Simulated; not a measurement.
```yaml
crystal:
  periodic: [false, false, false]
  atoms:
    - {symbol: Ga, position_ang: [0.575960, 0.999379, 0.003942]}
    - {symbol: Cl, position_ang: [2.703315, 1.062961, 0.041410]}
    - {symbol: Cl, position_ang: [-0.426612, 2.876732, -0.028890]}
    - {symbol: C, position_ang: [-0.366347, -0.629084, -0.000331]}
    - {symbol: C, position_ang: [-0.974397, -1.688495, -0.005967]}
    - {symbol: H, position_ang: [-1.511920, -2.621484, -0.010175]}
basis:
  gaussian: {orbitals: def2-SVPD}
total_charge: 1
magnetization: {spin_polarized: false, initial_magnetization: 1}
hamiltonian: {xc: {name: rPW86-PBE}}
scf: {omitted_lower_state_checks: [starts]}
```

```sh
$ dft run in.yaml --threads 2 --pin off --events-out ev --progress --plain --max-ram 20480MiB --backend cpu
```

Shortened log:

```
Functional definition: rPW86-PBE
1369 factors; their error is unknown
mean field evaluation 1: about -79523.5313 eV, gradient 6.8e1 eV
mean field evaluation 2: about -79406.4397 eV, gradient 1.5e2 eV
mean field evaluation 4: about -79533.2467 eV, gradient 2.7e1 eV
mean field evaluation 8: about -79533.7537 eV, gradient 1.6e1 eV
mean field evaluation 16: about -79535.6546 eV, gradient 6.7e-1 eV
mean field evaluation 32: about -79535.6058 eV, gradient 1.3e-3 eV
mean field -79535.60583365 eV, -2922.8796032169 hartree, gradient 2.8e-6 eV, S^2 0.750000; 0 other end points of the search recorded, 0 dependent functions left out
reference -79535.60596524 eV, -2922.8796080527 hartree; 39, 38 occupied and 101, 102 virtual orbitals, 1369 factors
Total energy: -79535.60596524 eV, -2922.8796080527 hartree
Checks for a lower state left out: starts
```

Hardware: 2 threads of AMD EPYC 7R13 on a shared host. Wall time 12 s.

With spin_polarized false and unpaired electrons the run is restricted open-shell.
